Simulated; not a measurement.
Reactions of `CC(F)C(F)C(F)F`.

Computed with an electronic-structure code on PBE0-D4/def2-TZVP structures; ΔE is electronic, products minus reactants. CCSD(T)/CBS is the MP2 limit (def2-TZVPP, def2-QZVPP) plus CCSD(T) − MP2 in def2-TZVPP, frozen cores. This one scheme is used for every species, atoms too. DFT in def2-TZVPP. Open shells (•) are unrestricted, without spin–orbit coupling. Spin–orbit coupling would lower the free atoms: a little for C, F. def2 core potentials past Kr. For I outer-core shells are correlated without core-valence functions, so the limit isn't a true one: a few kJ/mol of doubt a bond, and 10 to 20 or more in all where bonds break to atoms. Each species was taken in one conformer, which may not be the lowest.

```tsv
reaction	CCSD(T)/CBS(def2) (kcal/mol)
`C[C@H](F)[C@H](F)C(F)F` + H–F → `CC(F)C(F)F` + `FCF`	?
`C[C@H](F)[C@H](F)C(F)F` → `FC[C@@H](F)[C@H](F)CF`	9.9
`C[C@H](F)[C@H](F)C(F)F` + HI → `FC(F)I` + `CC(F)CF`	?
`C[C@H](F)[C@H](F)C(F)F` + H₂ → `CC(F)CF` + `FCF`	?
`C[C@H](F)[C@H](F)C(F)F` + `CC=S` → `CC(=S)C(C)F` + `FCC(F)F`	-2.7
`C[C@H](F)[C@H](F)C(F)F` → `F[C]F` + `CC(F)CF`	59.7
`C[C@H](F)[C@H](F)C(F)F` → `FCCC(F)(F)CF`	0.2
`C[C@H](F)[C@H](F)C(F)F` → 4 C• + 4 F• + 6 H•	1342.4
`C[C@H](F)[C@H](F)C(F)F` + `OC(F)F` → `CC(F)OC(F)F` + `FCC(F)F`	5.5
`C[C@H](F)[C@H](F)C(F)F` + H₂ → `FCC(F)F` + `CCF`	-9.7
```

Q: Fill in the missing values. (Best estimate.)

A: The calculation gave: `C[C@H](F)[C@H](F)C(F)F` + H–F → `CC(F)C(F)F` + `FCF`: +6.7 kcal/mol; `C[C@H](F)[C@H](F)C(F)F` + HI → `FC(F)I` + `CC(F)CF`: +8.3 kcal/mol; `C[C@H](F)[C@H](F)C(F)F` + H₂ → `CC(F)CF` + `FCF`: -9.9 kcal/mol.

Largest T1 diagnostic: 0.017, for `F[C]F`.

Wall-clock times of runs on species here (2 to 14 atoms): PBE0-D4/def2-TZVPP single point (17 runs), 0.05 to 15 s each on 2 to 4 threads, plus one NVIDIA H100 GPU for 5 of the runs; PBE0-D4/def2-TZVP vibrational analysis (14 runs), 0.15 s to 4 min each on 2 to 4 threads, plus one NVIDIA H100 GPU for 2 of the runs. They ran on AMD EPYC 7R13 or Arm Neoverse V1 (where recorded). Some hosts and some GPUs were shared, and the program was a development build.
